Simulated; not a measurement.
A geometry optimisation was started from the structure below. FeCl2 (intended: SMILES [Cl][Fe][Cl]), bond Fe1-Cl2 stretched by 0.9 A.

```xyz
3

Fe     0.3405    -0.4667     0.6622
Cl     1.2691     0.6904    -1.8778
Cl    -1.6096    -0.2237     1.2155
```
Charge 0, spin multiplicity 5.

Describe the outcome of relaxing it with CAM-B3LYP/def2-TZVP, unrestricted.

After 9 energy evaluations the energy has fallen by 54.2 kcal/mol and the intended bonds are there. Against the start: Newly counted as bonds: Fe1–Cl2 (2.94 → 2.14 Å). The end point (D∞h): minimum.

Final geometry:
```xyz
3

Fe     0.0000     0.0000     0.0000
Cl     1.4625     0.4233    -1.4980
Cl    -1.4625    -0.4233     1.4979
```

At the end point <S²> = 6.01. The multiplicity was held at 5; other spin states were not compared, and one may lie lower. Bonds are judged by distance (1.2 times the sum of covalent radii, 1.32 for bridging hydrogen, 1.5 where pieces are held stiffly; atoms across a flat four-ring of two O, N, S or halogen bridges, and doubly bridged s-block atoms, are not joined).
